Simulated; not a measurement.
The same substitution along the group F, Cl, Br.

Gas-phase electronic energies from the program, PBE0-D4/def2-TZVP geometries. CCSD(T)/CBS is the MP2 limit (def2-TZVPP, def2-QZVPP) plus CCSD(T) − MP2 in def2-TZVPP, frozen cores. This one scheme is used for every species. DFT in def2-TZVPP. For Br outer-core shells are correlated without core-valence functions, which leaves a few kJ/mol of doubt a bond. Scalar relativity is left out up to krypton. One conformer a species, not always the lowest.

| reaction | PBE-D4 (eV) | CCSD(T)/CBS(def2) (eV) |
| --- | --- | --- |
| `C[O][Al]([OH])[F]` + `CC(N)S` → `CSC(C)N` + `[OH][Al]([OH])[F]` | -0.74 | -0.73 |
| `C[O][Al]([OH])[Cl]` + `CC(N)S` → `CSC(C)N` + `[OH][Al]([OH])[Cl]` | -0.73 | -0.72 |
| `C[O][Al]([OH])[Br]` + `CC(N)S` → `CSC(C)N` + `[OH][Al]([OH])[Br]` | -0.73 | -0.72 |

Largest T1 diagnostic: 0.012, for `[OH][Al]([OH])[F]`.

Wall-clock times of runs on species here: PBE0-D4/def2-TZVP vibrational analysis (7 runs), 79 s to 4 min each. They ran on 2 to 4 threads of Arm Neoverse V1 or Intel Xeon at 2.6 GHz (where recorded). Some shared hosts; development build.
